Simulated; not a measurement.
Cf59+, 39 electrons, occupied as [Kr] 4d3. Method: non-relativistic Kohn-Sham, LDA (Slater exchange, Perdew-Wang correlation), spin-unpolarised, spherical densities, point nucleus; relativity is left out, which matters for an element this heavy; computed with a radial shooting solver on a logarithmic mesh with Libxc functionals.

Normalised radial functions P(r) = r R(r), r in bohr:

r               4p       4d
0.0006627   0.0024   0.0000
0.0008561   0.0039   0.0000
0.001097    0.0064   0.0000
0.001417    0.0105   0.0001
0.001831    0.0171   0.0002
0.002365    0.0278   0.0005
0.00303     0.0442   0.0010
0.003914    0.0706   0.0020
0.005056    0.1112   0.0042
0.006531    0.1723   0.0087
0.008437    0.2610   0.0177
0.01081     0.3792   0.0345
0.01397     0.5362   0.0671
0.01804     0.7181   0.1268
0.0233      0.8907   0.2308
0.02986     0.9844   0.3930
0.03858     0.9052   0.6390
0.04983     0.5441   0.9531
0.06437    -0.1208   1.2623
0.08315    -0.9079   1.4018
0.1066     -1.3755   1.1572
0.1376     -1.0646   0.3596
0.1778      0.1485  -0.8431
0.2297      1.5883  -1.8888
0.2943      2.2049  -2.1442
0.3802      1.6965  -1.5446
0.4911      0.7551  -0.6863
0.6344      0.1813  -0.1718
0.8195      0.0205  -0.0211
1.05        0.0010  -0.0012
1.356       0.0000  0.0000

4p: eigenvalue -3951.6 eV, 2 radial nodes at r = 0.0618, 0.173 bohr, <r> = 0.298 bohr, 90 % of the charge inside 0.424 bohr. 4d: eigenvalue -3717.0 eV, 1 radial node at r = 0.149 bohr, <r> = 0.284 bohr, 90 % of the charge inside 0.412 bohr.

The calculation behind this needed 0.08 s of wall time on one thread (processor not recorded).
